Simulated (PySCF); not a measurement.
Job file and geometry (Å, from GFN2-xTB) of an NMR shielding run on SMILES C=[CH][Ge]([CH3])([CH3])[O][GaH2], C$_{4}$H$_{11}$GaGeO, GIAO PBE0/pcSseg-1 NMR shielding, non-relativistic, gas phase (PySCF); density fitting, a coarse starting grid and PySCF grid level 2 are the driver's defaults:

```
$ OMP_NUM_THREADS=1 python probes_run.py task.json out

{"job": {"kind": "nmr", "xc": "PBE0", "basis": "pcSseg-1"}, "charge": 0, "multiplicity": 1}
C     -1.916631    -1.457653    -0.796894
C     -0.716320    -1.648982    -0.282068
Ge     0.519453    -0.187837     0.216258
C      2.117532    -0.101726    -0.964360
C      0.982725    -0.143781     2.149586
O     -0.389857     1.326057    -0.077764
Ga    -1.618307     2.413685    -0.560322
H     -2.577695    -2.265522    -1.074203
H     -2.291047    -0.451785    -0.962566
H     -0.350342    -2.656106    -0.120734
H      1.817666     0.051933    -1.997066
H      2.759555     0.720996    -0.661973
H      2.681710    -1.027533    -0.898556
H      1.670406    -0.947968     2.394383
H      0.090829    -0.246677     2.761245
H      1.456146     0.805623     2.384437
H     -1.510219     3.836727     0.032276
H     -2.734362     1.986866    -1.553337
```

**Question.** Write the output of this run.

**Answer.** 
```
coarse grid: 67928 points
cycle   1  E = -4234.6230292523  dE = -7.530e-01  |g| = 1.590e+00  |ddm| = 3.994e+00
cycle   2  E = -4233.7583820873  dE =  8.646e-01  |g| = 2.565e+00  |ddm| = 2.446e+00
cycle   3  E = -4234.8259496310  dE = -1.068e+00  |g| = 6.563e-01  |ddm| = 2.084e+00
cycle   4  E = -4234.9056509974  dE = -7.970e-02  |g| = 1.036e-01  |ddm| = 4.805e-01
cycle   5  E = -4234.9068935782  dE = -1.243e-03  |g| = 2.265e-02  |ddm| = 8.570e-02
cycle   6  E = -4234.9069625530  dE = -6.897e-05  |g| = 1.402e-02  |ddm| = 2.803e-02
cycle   7  E = -4234.9069922234  dE = -2.967e-05  |g| = 2.313e-03  |ddm| = 9.462e-03
cycle   8  E = -4234.9069931012  dE = -8.778e-07  |g| = 1.322e-03  |ddm| = 2.703e-03
final grid: 141464 points
cycle   9  E = -4234.9070322335  dE =  8.140e-07  |g| = 2.313e-03  |ddm| = 3.323e-03
cycle  10  E = -4234.9070293162  dE =  2.917e-06  |g| = 4.088e-03  |ddm| = 4.682e-03
cycle  11  E = -4234.9070335704  dE = -4.254e-06  |g| = 2.017e-04  |ddm| = 3.016e-03
cycle  12  E = -4234.9070335761  dE = -5.704e-09  |g| = 2.637e-05  |ddm| = 1.320e-04
cycle  13  E = -4234.9070335762  dE = -1.128e-10  |g| = 1.142e-05  |ddm| = 2.623e-05
converged SCF energy = -4234.9070335762

GIAO shielding tensors (ppm)
atom      isotropic    diamagn.    paramagn.     s11        s22        s33       span
  0 C       48.028     256.340    -208.312    -75.055     49.765    169.373    244.428
  1 C       38.839     262.839    -224.000    -75.509     31.360    160.666    236.175
  2 Ge    1264.593    2755.765   -1491.171   1177.349   1258.592   1357.838    180.489
  3 C      181.423     252.604     -71.182    169.951    179.877    194.440     24.489
  4 C      181.863     252.430     -70.567    171.191    179.448    194.951     23.760
  5 O      207.289     413.039    -205.750     82.613    149.217    390.038    307.424
  6 Ga    1321.956    2640.867   -1318.911   1229.211   1246.900   1489.758    260.547
  7 H       25.160      29.211      -4.051     22.582     24.267     28.633      6.052
  8 H       25.240      34.201      -8.961     22.290     23.574     29.855      7.565
  9 H       25.162      32.342      -7.180     22.788     24.257     28.441      5.654
 10 H       31.193      31.209      -0.017     26.364     28.842     38.373     12.010
 11 H       30.976      30.305       0.671     26.457     28.407     38.065     11.608
 12 H       31.382      30.054       1.328     26.521     28.192     39.433     12.913
 13 H       31.387      29.856       1.531     26.439     28.282     39.441     13.002
 14 H       31.093      30.978       0.115     26.366     28.505     38.408     12.042
 15 H       30.934      30.372       0.562     26.324     28.543     37.934     11.610
 16 H       26.025      28.641      -2.616     19.733     20.471     37.871     18.138
 17 H       25.690      28.841      -3.151     19.205     21.019     36.847     17.642
```

Relativistic effects, spin–orbit coupling among them, are left out; they matter for Ga, Ge and for the light atoms bonded to it.

Size and cost of the density-fitted run: 222 basis functions, 92 s wall time on 1 thread of an Arm Neoverse N1, shared host; peak memory 1 GiB.
